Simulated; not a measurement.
Results of a calculation; reference values are marked as such.
Q: These are the eigenvalues of the occupied orbitals of an atom or ion with whole-number occupations (eV). Level of theory: scalar-relativistic Kohn-Sham, PBE, spin-polarised, spherical densities, finite nucleus; Fermi nuclear charge, rms radius of each element as measured or else 0.836 A^(1/3) + 0.57 fm (a radial shooting solver on a logarithmic mesh with Libxc functionals).

1s up: -118227.3
1s down: -118227.2
2s up: -23986.79
2s down: -23983.94
2p up: -20332.98
2p down: -20330.54
3s up: -7739.973
3s down: -7738.589
3p up: -6719.586
3p down: -6718.049
3d up: -5848.107
3d down: -5845.730
4s up: -3427.081
4s down: -3420.768
4p up: -3060.822
4p down: -3054.658
4d up: -2716.845
4d down: -2710.637

Which element is it, and in what charge state? The configuration may be excited. Open shells, if any, are filled with parallel spins first.

A: Z = 92, uranium, charge +48: U48+ in [Kr] 4d8. The list shows which subshells hold electrons but not how many an open one holds; the 1s level, -4344.8 hartree, gives Z - s = 93.2 by -(Z - s)^2/2, which with screening and relativity narrows Z to a few neighbours, and the depths of the outer levels then fix element, charge and occupations together.

The calculation behind this needed 0.2 s on one thread (processor not recorded).
